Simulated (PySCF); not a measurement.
These compounds are isomers of formula C$_{2}$H$_{9}$FOSi$_{2}$.

A. SMILES CO[C@@H](F)[SiH2][SiH3]
B. `InChI=1S/C2H9FOSi2/c1-5-4-6-2-3/h2,5-6H2,1H3`
C. `C[SiH2]O[Si@@H](C)F`

Spectrum 1. ¹H NMR (500 MHz, computed): δ 5.82 (m, 1H), 3.93 (m, 1H), 3.88 (m, 1H), 3.76 (s, 3H), 3.52 (m, 3H). ¹³C{¹H} NMR (computed): δ 118.3 (CH), 59.4 (CH3).

Spectrum 2. ¹H NMR (500 MHz, computed): δ 5.32 (m, 1H), 5.26 (m, 1H), 5.02 (m, 1H), 0.44 (m, 3H), 0.24 (m, 3H). ¹³C{¹H} NMR (computed): δ 1.0 (CH3), 0.6 (CH3).

Spectrum 3. ¹H NMR (500 MHz, computed): δ 5.19 (q, 2H), 5.15 (m, 2H), 4.97 (m, 2H), 0.35 (t, 3H). ¹³C{¹H} NMR (computed): δ 78.1 (CH2), -0.6 (CH3).

- structure optimised with GFN2-xTB
- shielding tensors at PBE0/pcSseg-1 (GIAO)
- code: PySCF 2.14
- averaged over atoms made equivalent by symmetry, fast rotation or ring inversion, no relativistic terms, one conformer, no solvent model

Scale: TMS for ¹H (31.72 ppm), ¹³C (186.93 ppm) (reference shieldings calculated alike). Splittings of carbon signals by F and P are missing where no couplings were computed. Where no couplings were computed, multiplicities follow the n + 1 count of equivalent neighbours, and m marks all less simple cases (inequivalent or close neighbours, rings, F or P nearby). Shifts are as computed. Against solution values, carbons near 30 ppm lie about +3 ppm off and those near 130 ppm about +5 ppm. Of 1211 compounds with measured shifts, 218 miss one by over three times the rms of a fit or turn the order of signals round; such compounds aren't used in these exercises.

Task: Which spectrum belongs to which compound?

Result: 1–A, 2–C, 3–B.

- Spectrum 1 (A): 2 ¹³C signals; δC 118.3 is an sp3 CH bonded to F and O and Si; δC 59.4 is a methyl carbon bonded to O.
- Spectrum 2 (C): 2 ¹³C signals; δC 1.0 is a methyl carbon bonded to Si; δC 0.6 is a methyl carbon bonded to Si.
- Spectrum 3 (B): 2 ¹³C signals; δC 78.1 is an sp3 CH2 bonded to F and Si; δC -0.6 is a methyl carbon bonded to Si.

Time and hardware: 3 timed runs behind this (PBE0/pcSseg-1 NMR shielding; inputs of 15 atoms) took 28 to 34 s of wall time each, on one thread of Arm Neoverse N1 or Arm Neoverse V2 (where recorded). Some hosts were shared with other jobs.
